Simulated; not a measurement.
`C[S][K]` + HI → `[K][I]` + CH₃SH at 400 K and 1 bar (ligand exchange at a K–S bond).

Isolated molecules relaxed with PBE0-D4/def2-TZVP; ΔE leaves out vibrations. CBS: MP2 limit from def2 TZ/QZ plus the TZ coupled-cluster correction, frozen cores. This one scheme is used for every species. Elements past krypton have def2 core potentials. For I, K outer-core shells are correlated without core-valence functions, which leaves a few kJ/mol of doubt a bond. Scalar relativity is left out up to krypton.

| species | CCSD(T)/CBS energy (Eh) | H − E (kJ/mol) | S (J/(mol·K)) |
| --- | --- | --- | --- |
| `C[S][K]` | -1037.10009 | 121.7 | 348.7 |
| HI | -298.03592 | 25.7 | 215.0 |
| `[K][I]` | -896.96383 | 15.1 | 269.2 |
| CH₃SH | -438.22835 | 138.7 | 269.4 |

H − E and S are ideal-gas, rigid-rotor, harmonic terms from PBE0-D4/def2-TZVP. 1 Eh = 2625.50 kJ/mol, R = 8.31446 J/(mol·K).

Task: By hand: ΔE, ΔH, ΔS and ΔG.

Result: ΔE = (-896.96383) + (-438.22835) − (-1037.10009) − (-298.03592) = -0.05617 Eh = -147.5 kJ/mol. Δ(H − E) = 15.1 + 138.7 − 121.7 − 25.7 = 6.4, so ΔH = -141.1 kJ/mol. ΔS = 269.2 + 269.4 − 348.7 − 215.0 = -25.1 J/(mol·K). ΔG = -141.1 − 400 × (-25.1)/1000 = -131.1 kJ/mol.

Task: By hand: the equilibrium constant, and the temperature at which ΔG would vanish if ΔH and ΔS stayed fixed.

Result: log₁₀ K = −ΔG/(RT ln 10) = 17.1. ΔG = 0 at ΔH/ΔS = 5622 K, far beyond where these terms or the molecules hold.

ΔH outweighs TΔS. A doubt of 5 kJ/mol in ΔE shifts log₁₀ K by 0.7 here. Modes under 60 cm⁻¹, often nearly free rotors, make the harmonic entropy too high. These are equilibria of isolated gas molecules and say nothing of rates. Largest T1 diagnostic: 0.009 (customary marks: 0.02 for closed shells, 0.045 for open ones).

Wall times of runs on species here (2 to 6 atoms): PBE0-D4/def2-TZVP relaxation (4 runs), 2 to 29 s each; PBE0-D4/def2-TZVP vibrational analysis (4 runs), 3.6 to 90 s each. They ran on 2 to 4 threads of AMD EPYC 7R13 or Intel Xeon 6975P-C (where recorded). Some hosts were shared with other jobs. The program was a development build.
